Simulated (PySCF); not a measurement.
C$_{2}$H$_{6}$Si (SMILES C[Si]C), singlet, geometry from GFN2-xTB. Base run: BLYP/3-21G (PySCF).

The PySCF input:
```python
from pyscf import gto, scf, dft

mol = gto.Mole()
mol.atom = '''
    Si   -0.25781853    0.11561357    0.69927516
    C     0.74714689    1.26727629   -0.47256628
    H     0.92573921    2.24312512   -0.02482989
    H     0.22513318    1.43369211   -1.41547096
    H     1.72091760    0.83786826   -0.71036843
    C    -0.40578857   -1.42035160   -0.45329187
    H     0.57448304   -1.79226401   -0.75330936
    H    -0.95623279   -1.18077588   -1.36366825
    H    -0.92873070   -2.24178365    0.03294363
'''
mol.basis = '3-21g'
mol.verbose = 4
mol.build()

mf = dft.RKS(mol)
mf.xc = 'blyp'
mf.kernel()
mf.analyze()
```

Variants of this job, named by their change:

```json
[
 {"change": "base", "ΔE vs base (kcal/mol)": "0.000", "<S^2>": "0.000", "SCF cycles": "8"},
 {"change": "charge = 0; multiplicity = 3", "ΔE vs base (kcal/mol)": "?", "<S^2>": "?", "SCF cycles": "9"},
 {"change": "charge = -1; multiplicity = 2", "ΔE vs base (kcal/mol)": "6.67", "<S^2>": "0.752", "SCF cycles": "9"},
 {"change": "charge = 2; multiplicity = 1", "ΔE vs base (kcal/mol)": "?", "<S^2>": "0.000", "SCF cycles": "11"},
 {"change": "charge = 1; multiplicity = 4", "ΔE vs base (kcal/mol)": "263.3", "<S^2>": "3.751", "SCF cycles": "9"},
 {"change": "charge = 0; multiplicity = 5", "ΔE vs base (kcal/mol)": "204.3", "<S^2>": "6.002", "SCF cycles": "11"},
 {"change": "charge = 1; multiplicity = 2; reference = restricted open-shell", "ΔE vs base (kcal/mol)": "180.3", "<S^2>": "0.750", "SCF cycles": "9"},
 {"change": "reference = unrestricted", "ΔE vs base (kcal/mol)": "0.000", "<S^2>": "0.000", "SCF cycles": "8"},
 {"change": "charge = 0; multiplicity = 5; reference = restricted open-shell", "ΔE vs base (kcal/mol)": "204.6", "<S^2>": "6.000", "SCF cycles": "10"},
 {"change": "charge = 1; multiplicity = 4; reference = restricted open-shell", "ΔE vs base (kcal/mol)": "263.6", "<S^2>": "3.750", "SCF cycles": "9"},
 {"change": "charge = 1; multiplicity = 2", "ΔE vs base (kcal/mol)": "180.1", "<S^2>": "0.751", "SCF cycles": "9"},
 {"change": "charge = -1; multiplicity = 2; reference = restricted open-shell", "ΔE vs base (kcal/mol)": "?", "<S^2>": "0.750", "SCF cycles": "8"}
]
```

**Question.** Complete the blanks.

**Answer.** 
- charge = 0; multiplicity = 3, ΔE vs base (kcal/mol): 29.94
- charge = 0; multiplicity = 3, <S^2>: 2.001
- charge = 2; multiplicity = 1, ΔE vs base (kcal/mol): 541.1
- charge = -1; multiplicity = 2; reference = restricted open-shell, ΔE vs base (kcal/mol): 6.89

Open shells are given as the SCF converged; they aren't shown to be the lowest states, and a large step between rows can be another state.

All states are at the same geometry, so the differences are vertical. Another spin state of an ion may lie lower. Anions depend strongly on diffuse functions, and one that lies above the neutral species isn't bound at this level. A row whose <S^2> is well above S(S+1) is a mixture of spin states.
